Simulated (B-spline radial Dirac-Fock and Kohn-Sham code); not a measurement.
**X-ray scattering factor of Tl⁴⁶⁺**

System: thallium as Tl⁴⁶⁺, [Ar] 3d10 4s2 4p5.

The computed values come from a radial atomic solver: configuration-average Dirac-Fock orbitals. f₀ is the Fourier transform of the spherical electron density, S the Waller-Hartree incoherent function, and s = sin θ/λ. The electron scattering factor follows from the Mott-Bethe formula f_e = 0.023934 Å⁻¹·(Z − f₀)/s².

```csv
s (Å⁻¹),f₀,S,f_e (Å)
0,35.000,0.000,–
0.1,34.880,0.121,110.384
0.12,34.827,0.174,76.743
0.15,34.730,0.270,49.218
0.18,34.613,0.387,34.266
0.22,34.425,0.573,23.031
0.26,34.202,0.791,16.569
0.32,33.804,1.175,11.031
0.39,33.252,1.698,7.514
0.47,32.515,2.376,5.253
0.57,31.461,3.313,3.649
0.7,29.921,4.616,2.495
0.85,27.999,6.154,1.756
1.03,25.635,7.955,1.249
1.25,22.862,10.010,0.891
1.52,19.850,12.270,0.633
1.85,16.847,14.637,0.449
2.26,13.937,17.067,0.314
2.74,11.241,19.450,0.222
3.34,8.624,21.996,0.155
4.06,6.551,24.505,0.108
4.94,5.243,26.851,0.074
6,4.427,28.869,0.051
```

f₀ starts at the number of electrons, 35, and has fallen to half at s ≈ 1.78 Å⁻¹. The sum of ⟨r²⟩ over the electrons is 1.637 bohr². For an ion f_e diverges as s goes to zero, because of the net charge.
